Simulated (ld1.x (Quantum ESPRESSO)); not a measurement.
# Logarithmic derivatives: rubidium (Rb), RRKJ

```
Element                 : Rb (Z = 37)
Generator               : ld1.x (Quantum ESPRESSO) 7.5
Type                    : norm-conserving RRKJ (Kleinman–Bylander form)
Functional              : PBE
Relativity              : scalar-relativistic
Frozen core             : [Ar] 3d10
Valence charge          : 9
Reference configuration : 4s2 4p6 4d0 5s0 5p0 (charge +1)
Partial waves           : 4s (bound): rc 2.10 bohr; 4p (bound): rc 2.80 bohr; 4d (bound, empty): rc 4.20 bohr
Local potential         : all-electron potential smoothed inside 2.20 bohr (lloc = -1)
Core correction         : Bessel-smoothed model core inside 1.00 bohr
rho0                    : 0.02
```

The phase is arctan(r·u′/u) with u = r·R(r), unwrapped; energies in Ry, scanned from -5 to 5 Ry. A pole is an energy at which the radial function vanishes at the test radius. The pseudo phase is shifted by a multiple of π to meet the all-electron one at the reference energy, and phase errors are pseudo minus all-electron; the curves can meet again beyond the range given. Levels narrower than the energy grid can be missing from the lists of poles.

| channel | radius (bohr) | reference energy (Ry) | poles, all-electron | poles, pseudo | unbroken range about the reference energy with phases within 0.05 rad | phase error 1 Ry above the reference energy (rad) |
| --- | --- | --- | --- | --- | --- | --- |
| s | 4.57 | -2.77 | 0.08, 2.82 | 0.11, 2.97 | below -0.6 | +0.000 |
| p | 4.57 | -1.59 | -1.58, 0.60, 3.47 | -1.58, 0.68, 4.01 | below -0.4 | +0.007 |
| d | 4.57 | -0.28 | -0.07, 1.69, 4.71 | -0.07, 1.46, 3.05 | below 0.3 | +0.545 |

Phases in the s channel:

```tsv
E (Ry)	all-electron	pseudo
-5.00	1.466	1.466
-4.74	1.463	1.463
-4.48	1.460	1.460
-4.22	1.456	1.456
-3.96	1.451	1.451
-3.70	1.446	1.446
-3.44	1.440	1.440
-3.18	1.433	1.433
-2.92	1.425	1.425
-2.66	1.420	1.420
-2.40	1.407	1.407
-2.14	1.393	1.393
-1.88	1.374	1.374
-1.62	1.349	1.349
-1.36	1.310	1.310
-1.10	1.241	1.242
-0.84	1.078	1.082
-0.58	0.301	0.350
-0.32	-1.206	-1.177
-0.06	-1.501	-1.488
0.20	-1.614	-1.603
0.46	-1.697	-1.683
0.72	-1.796	-1.771
0.98	-1.990	-1.924
1.24	-2.764	-2.418
1.50	-4.145	-3.912
1.76	-4.467	-4.404
2.02	-4.580	-4.549
2.28	-4.639	-4.618
2.54	-4.679	-4.662
2.80	-4.710	-4.694
3.06	-4.737	-4.721
3.32	-4.765	-4.746
3.58	-4.796	-4.772
3.84	-4.838	-4.802
4.10	-4.906	-4.844
4.36	-5.056	-4.911
4.62	-5.700	-5.059
4.88	-7.261	-5.654
```

Time and hardware: the run behind this took 5.7 s (wall time) on one thread (processor not recorded).
